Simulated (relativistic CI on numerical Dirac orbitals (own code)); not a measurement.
**Ts⁷⁶⁺: sensitivity of the levels to the model**

Base calculation: Dirac-Coulomb-Breit CI, separate exchange-only KLI orbitals for each configuration, model QED, unscaled Slater integrals.

Configuration list (outside the closed core [Ar] 3d10): 4s2 4p6 4d5, 4s2 4p6 4d4 4f, 4s2 4p5 4d6, 4s 4p6 4d5 4f, 4p6 4d7, 4p5 4d8, 4s2 4p6 4d3 5s2, 4s2 4p6 4d2 4f 5s2, 4s 4p6 4d3 4f 5s2. Double excitations out of closed p, d and f shells are left out; levels of such configurations are missing from the list, as are those of other unlisted configurations, and high levels can miss mixing partners.

Variants: (1) only the first configuration. Shifts of the energy above 4s2 4p6 4d5 2D_5/2, in eV, for the lowest level and the first level of each name with at least 55 % of one term (blank where a level changes its place among those of its configuration and J or its character, or is not in the variant):

```tsv
Level	Base	Δ(1)
4s2 4p6 4d5 2D_5/2	0.000	0.000
4s2 4p6 4d5 2D_3/2	220.410	+0.053
4s2 4p6 4d5 4G_9/2	384.769	-0.059
4s2 4p6 4d5 2I_13/2	387.532	-0.060
4s2 4p6 4d5 4D_1/2	388.760	-0.059
4s2 4p6 4d5 2G_7/2	396.794	-0.060
4s2 4p6 4d5 4F_5/2	398.163	+0.005
4s2 4p6 4d5 2P_3/2	421.867	+0.013
```

At this charge energies of transitions that change n are usually good to better than 1 %, and those within a shell (Δn = 0) to a few per cent.

Ionisation energy from the two ground configurations alone: base 6033.02 eV.

LS names give the leading component of a level, which can be under half, so a name can repeat, a term be missing and a line seem to break the LS rules.

Of two timed runs behind this, the shorter took 0.15 s of wall time and the longer 1.9 s, on one thread of AMD EPYC 7R43 (Zen 3). The hosts were shared, so the times are rough.
